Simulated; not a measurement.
Values are calculated unless marked as measured or tabulated.
Kinetic energies: the exact non-interacting value of the Kohn-Sham orbitals and orbital-free approximations, as 100 (|E| - |E exact|)/|E exact|, negative where the magnitude is too small. Species: C2+ [He] 2s2; Cn [Rn] 5f14 6d10 7s2; Pd [Kr] 4d10; S5+ [Ne] 3s1. Code: a radial shooting solver on a logarithmic mesh with Libxc functionals. Model: non-relativistic Kohn-Sham, PBE, spin-polarised, spherical densities, point nucleus. Every spin shell is full or empty, so the densities are truly spherical. Functionals are evaluated on that one density, not self-consistently.

| functional | C2+ | Cn | Pd | S5+ |
|---|---|---|---|---|
| exact (hartree) | 36.3762 | 40936.4 | 4937.64 | 390.651 |
| Thomas-Fermi | -10.48 | -4.13 | -5.43 | -7.28 |
| von Weizsacker | -9.32 | -68.40 | -57.29 | -37.92 |
| TF + vW | +80.20 | +27.46 | +37.28 | +54.81 |
| TF + vW/5 | +7.65 | +2.19 | +3.12 | +5.14 |
| LC94 | -0.39 | +0.04 | +0.07 | +0.28 |
| APBEK | -0.37 | +0.05 | +0.13 | +0.40 |
| Perdew 92 | -0.39 | -0.61 | -0.67 | -0.37 |
| Thakkar | -0.19 | -0.86 | -0.54 | +0.08 |
| PG1 | +44.54 | +10.90 | +15.58 | +25.83 |
| DePristo-Kress | -1.78 | -0.20 | -0.08 | +0.22 |

Time and hardware: 4 timed runs behind this took 0.07 to 0.34 s of wall time each, on one thread (processor not recorded).
